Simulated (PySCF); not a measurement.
# How methods differ on the ionisation energy of Bh¹⁰⁰⁺

Bh¹⁰⁰⁺ [He] 2s2 2p3 [2p1/2^2 2p3/2^1, M_J = 3/2] → Bh¹⁰¹⁺ [He] 2s2 2p2 [2p1/2^2, M_J = 0], as a difference of total energies. All numbers are calculated (PySCF 2.14, the two-component X2C-1e Hamiltonian, in an uncontracted even-tempered set (15 s from 120 bohr⁻², ratio 2.4; 14 p from 150 bohr⁻², ratio 2.4; 5 d from 490 bohr⁻², ratio 2.6; 4 f from 730 bohr⁻², ratio 2.6)). Correlated levels: nothing frozen; the 24 highest virtual spinors dropped. "Screened" scales the spin-orbit matrix elements by Boettger's factors to mimic the two-electron term; Breit and QED terms are absent.

| method | ionisation energy (eV) |
| --- | --- |
| GHF (spin-free) | 39003.0 |
| GMP2 (spin-free) | 39003.8 |
| GHF (screened spin-orbit) | 36838.6 |
| GMP2 (screened spin-orbit) | 36839.6 |

For this ion Breit and QED terms and the two-electron picture change, all absent here, outweigh the correlation shift from GHF to GMP2.

The spin-free rows relax to the high-spin LS determinant and lack the spin-orbit shift.

The labels give the starting determinants; with spin-orbit coupling the two ends relaxed to ⟨J²⟩ = 3.75, ⟨L²⟩ = 2.70, ⟨S²⟩ = 1.48 and ⟨J²⟩ = 0.00, ⟨L²⟩ = 1.33, ⟨S²⟩ = 1.33.

For comparison: 36800 ± 500 eV (theoretical estimate listed by NIST; NIST Atomic Spectra Database, ionization energies).
